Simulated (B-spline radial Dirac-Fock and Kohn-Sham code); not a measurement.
Model: Dirac-Fock (average of configuration) total-energy differences with a finite nucleus, the Breit interaction including its frequency dependence, and self-energy and vacuum-polarisation corrections. Program: a B-spline atomic structure program. Free neutral atoms.

Question: Order these X-ray lines by photon energy, lowest first.
A. U Mα2
B. Hg Mβ
C. Zr Lη
D. Rh Lγ2
E. Po Mζ1
F. Cd Lγ1

Answer: C (1874.4 eV), E (1959.8 eV), B (2284.9 eV), A (3162.9 eV), D (3364.7 eV), F (3719.0 eV).

Values without a named source are computed, but for edge energies of neutral atoms, which are taken from tables.
